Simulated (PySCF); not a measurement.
## TDDFT excited states: C7H12

C7H12.
Atom-mapped SMILES: `[CH2:1]=[C:2]([CH3:3])[C:4](=[CH2:5])[CH2:6][CH3:7]` (hydrogens: H8, H9 on C1; H10, H11, H12 on C3; H13, H14 on C5; H15, H16 on C6; H17, H18, H19 on C7)

Level of theory: TDDFT PBE0/def2-SVPD, vertical, gas phase, core orbitals frozen in the response in PySCF 2.14.0, density-fitted response routines. Geometry: GFN2-xTB, one conformer, isolated molecule. Torsions of this conformer, `[CH2:1]=[C:2]([CH3:3])[C:4](=[CH2:5])[CH2:6][CH3:7]`: C1–C2–C4–C5 175°, C2–C4–C6–C7 -76°.

| state | E (eV) | E (hartree) | f | \|μ\| (D) | main configurations (H = HOMO, L = LUMO) |
| --- | --- | --- | --- | --- | --- |
| S1 | 5.62 | 0.2066 | 0.447 | 4.58 | H→L (96%) |
| S2 | 6.40 | 0.2352 | 0.0013 | 0.23 | H→L+1 (96%) |
| S3 | 6.59 | 0.2421 | 0.0014 | 0.24 | H-1→L (84%) |
| S4 | 6.72 | 0.2470 | 0.0030 | 0.34 | H-2→L (97%) |
| S5 | 7.02 | 0.2579 | 0.0099 | 0.61 | H→L+2 (82%), H→L+3 (12%) |
| S6 | 7.11 | 0.2613 | 0.031 | 1.07 | H→L+3 (84%), H→L+2 (10%) |

Triplets (Tamm–Dancoff): T1 3.23 eV, H→L (95%); T2 4.79 eV, H-1→L (75%), H→L+5 (10%).

The lowest singlet comes at 221 nm (542 kJ/mol) in the ultraviolet; it is strong; its leading configuration is HOMO→LUMO (96%). The lowest level is also the most intense of those listed (f = 0.447). Löwdin shares by element: HOMO carbon 83% or more (atoms not listed hold the other 17%); LUMO carbon 76% or more (atoms not listed hold the other 24%). Of the 6 states listed, 2 reach f = 0.01 and none stays under 0.0005. The oscillator strengths of these states sum to 0.493; summed over the whole spectrum of an exact calculation they would give the number of electrons, 54 (Thomas–Reiche–Kuhn). Weighted by f, the mean energy of these states is 5.75 eV. Singlets were solved by full linear response, triplets in the Tamm–Dancoff approximation.

On one thread of an Arm Neoverse V2, shared host, this took 32 s of wall time and 0.91 GiB of memory at its peak.
